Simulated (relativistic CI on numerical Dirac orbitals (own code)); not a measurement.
A reference radial Dirac CI calculation of Bh²⁺ gave the lowest total energy -41654.88805 Ha in 13 SCF steps, from this input:

```
atom Bh  Z=107  charge=2  electrons=105
nucleus A=270  rms_radius_fm=5.9733
hamiltonian dirac-coulomb  breit=on  qed=on  c_scale=1
orbitals kli  potential=per-configuration
slater_scale 1
correlation none
mixing on
grid step=0.0125 r_max=107.9
scf mixing=0.4 start=green max_iterations=150 tolerance=2e-08 node_fill=0.05
configurations
  [Rn] 5f14 6d4 7s
end
```

One setting was then changed, and the output read:

```
SCF 1: [Rn] 5f14 6d4 7s
 iter      energy (Ha)   residual   last orbital (Ha)
    1    -41703.040835   3.16e+00     -1.68958
    2    -41762.680370   1.36e+00     -1.07707
    3    -41768.003013   5.09e-01     -0.94681
    4    -41768.794551   2.53e-01     -0.98899
    5    -41768.945804   4.61e-02     -0.99494
    6    -41768.968477   1.14e-02     -1.00485
    7    -41768.969548   3.37e-03     -1.00831
    8    -41768.970519   8.80e-04     -1.00959
    9    -41768.970446   4.40e-04     -1.00953
   10    -41768.970363   3.57e-06     -1.00946
   11    -41768.970364   4.38e-07     -1.00947
   12    -41768.970364   1.25e-07     -1.00947
   13    -41768.970364   3.68e-09     -1.00947
orbital energies (Ha): 5f5/2 -2.2599  5f7/2 -2.1122  6s -4.4127  6p1/2 -3.2651  6p3/2 -2.2421  6d3/2 -1.0070  6d5/2 -0.9345  7s -1.0095
configuration averages (Ha): Dirac-Coulomb, Breit, QED
  6d4 7s                      -41768.970364   66.447903   47.847221
levels: no., configuration, term, J, E (cm-1), weight
   1 6d4 7s                 6D   1/2              0.0  0.76
   2 6d4 7s                 6D   3/2           3736.3  0.88
   3 6d4 7s                 6D   5/2           7354.1  0.92
   4 6d4 7s                 6D   7/2          10513.5  0.88
   5 6d4 7s                 6D   9/2          13213.6  0.78
   6 6d4 7s                 4P   1/2          21486.3  0.47
   7 6d4 7s                 4H   7/2          23642.3  0.55
   8 6d4 7s                 4H   9/2          25525.4  0.51
   9 6d4 7s                 4G   5/2          27001.5  0.50
  10 6d4 7s                 4F   3/2          27086.4  0.34
  11 6d4 7s                 4H   11/2         29731.1  0.74
  12 6d4 7s                 4F   3/2          30649.7  0.44
  13 6d4 7s                 4G   7/2          30760.0  0.34
  14 6d4 7s                 4D   1/2          31573.8  0.56
lowest total energy -41654.886853 Ha
end: converged
```

(1) Which setting was changed?
A. configuration list
B. QED terms
C. speed of light
D. grid step

## Answers

(1) D. The grid step 0.04.
